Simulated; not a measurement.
FGaHO, SMILES `[OH][Ga][F]` radical. Charge 0, multiplicity 2.

```xyz
4

O    -0.255    0.218    0.943
Ga   -0.106   -0.101   -0.817
F     1.494   -0.614   -1.339
H    -1.134    0.497    1.213
```

Q: List the harmonic frequencies (cm⁻¹, unscaled) at PBE0-D4/def2-TZVP. (Best estimate.)

A: The calculation gave: 182, 317, 637, 675, 811, 3886.

Q: Is this a minimum?

A: Yes, all 6 modes are real.

Q: Give the ideal-gas thermochemistry at 298.15 K and 1 bar (rigid rotor, harmonic oscillator; point group Cs, symmetry number 1).

A: Zero-point energy 38.9 kJ/mol; H(298) − E = 52.3 kJ/mol; entropy 290.8 J/(mol·K), of which translation 167.0, rotation 99.0, vibration 19.1, electronic 5.8; G(298) − E = -34.4 kJ/mol.

Q: Rotational constants (cm⁻¹)?

A: 0.7899, 0.2015, 0.1605.

Wall-clock times of runs on this molecule (4 atoms): PBE0-D4/def2-TZVP relaxation, 9.5 s; PBE0-D4/def2-TZVP vibrational analysis, 24 s. They ran on 2 threads (processor not recorded). The program was a development build.
